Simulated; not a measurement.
A geometry optimisation was started from the structure below. Al(Et)2 (intended: SMILES C[CH2][Al][CH2]C), torsions set: C2-Al1-C9-C10 = -60 deg, C9-Al1-C2-C3 = -60 deg.

```xyz
15

Al     0.6578     1.2227    -0.0681
C      1.6315    -0.3277     0.8202
C      0.9498    -0.9143     2.0660
H      2.6751    -0.0874     1.0702
H      1.6989    -1.1203     0.0501
H     -0.0895    -1.1633     1.8555
H      0.9597    -0.1918     2.8812
H      1.4538    -1.8175     2.4089
C     -1.2193     1.2298    -0.8641
C     -1.2972     0.1895    -1.9976
H     -1.5066     2.2149    -1.2640
H     -1.9841     0.9916    -0.1082
H     -1.0475    -0.8047    -1.6213
H     -0.5867     0.4310    -2.7910
H     -2.2958     0.1478    -2.4379
```
Charge 0, spin multiplicity 2.

Task: Does this structure survive relaxation with PBE0/def2-TZVP, unrestricted as run, and what comes out?

Result: After 13 energy evaluations the energy has fallen by 0.133 eV and the intended bonds are there. The end point (C2): minimum. The set torsions now read -48, -48°.

Final geometry:
Distances (Å): Al1–C2 1.987, Al1–C9 1.987, C2–C3 1.531, C2–H4 1.094, C2–H5 1.100, C3–H6 1.094, C3–H7 1.094, C3–H8 1.095, C9–C10 1.531, C9–H11 1.094, C9–H12 1.100, C10–H13 1.094, C10–H14 1.094, C10–H15 1.095; angles (°): C2–Al1–C9 117.4, Al1–C2–C3 113.9, Al1–C2–H4 110.5, Al1–C2–H5 106.0, C3–C2–H4 110.6, C3–C2–H5 110.0, H4–C2–H5 105.5, C2–C3–H6 112.0, C2–C3–H7 111.8, C2–C3–H8 112.0, H6–C3–H7 106.9, H6–C3–H8 107.0, H7–C3–H8 106.8, Al1–C9–C10 113.8, Al1–C9–H11 110.5, Al1–C9–H12 106.0, C10–C9–H11 110.6, C10–C9–H12 110.0, H11–C9–H12 105.5, C9–C10–H13 111.9, C9–C10–H14 111.8, C9–C10–H15 112.0, H13–C10–H14 106.9, H13–C10–H15 107.0, H14–C10–H15 106.8.

Another start of this set ends 0.021 eV lower at this level (same bonds; that end against this one: another conformation, C–Al–C–C torsions 16/180° against 48°; C1). At the end point <S²> = 0.75. Bonds are judged by distance (1.2 times the sum of covalent radii, 1.32 for bridging hydrogen, 1.5 where pieces are held stiffly; atoms across a flat four-ring of two O, N, S or halogen bridges, and doubly bridged s-block atoms, are not joined).
